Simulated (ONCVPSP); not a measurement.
Pseudopotential generation for plutonium: ONCV, Wu-Cohen, scalar-relativistic.

ONCVPSP 4.0.1 input, shortened (lines: element, Z, core and valence counts, functional; n l f; lmax; l rc ep ncon nbas qcut; lloc lpopt rc5 dvloc0; l nproj debl; icmod fcfact rcfact), Wu-Cohen, scalar-relativistic:

```
  Pu 94.00   13    4  -118130      upf
    1    0    2.00
    2    0    2.00
    2    1    6.00
    3    0    2.00
    3    1    6.00
    3    2   10.00
    4    0    2.00
    4    1    6.00
    4    2   10.00
    4    3   14.00
    5    0    2.00
    5    1    6.00
    5    2   10.00
    5    3    6.00
    6    0    2.00
    6    1    6.00
    7    0    2.00
    3
    0    2.65    0.00    4    8    5.50
    1    2.10    0.00    3    7    7.20
    2    2.10    0.15    4    7    4.00
    3    1.85    0.00    4    8    9.50
    4    5    1.75    0.00
    0    3    0.80
    1    1    2.50
    2    2    0.90
    3    2    3.50
    3    3.50    1.05
```

In the d channel the program set the typed energies aside and used 0.050, 0.950 Ha.

All-electron outer shells of the reference configuration (Wu-Cohen, scalar-relativistic, ld1.x):

| shell | level (eV) | outermost node (bohr) | outermost maximum (bohr) |
| --- | --- | --- | --- |
| 6s | -49.05 | 0.75 | 1.29 |
| 6p | -22.40 | 0.85 | 1.56 |
| 7s | -3.88 | 1.69 | 3.47 |
| 5f | -1.98 | 0.42 | 0.99 |

What the tests gave:

| Property | Result |
| --- | --- |
| Cutoffs needed | 35 Ha and 39 Ha (the cutoffs (Ha) at which the residual kinetic energy of the hardest occupied pseudo-wave falls to 1 and 0.1 mHa per electron) |
| Ghost test | no bound ghost flagged; GHOST(+) flagged for s at 130.0 eV |
| Configuration tests | 2 of 4 tests not solved or not reliable |
| rms error of d²Exc/dni dnj | 5.61 mHa without and 3.51 mHa with the model core |

Generation and tests took about 6.2 s on one core of a shared server CPU.
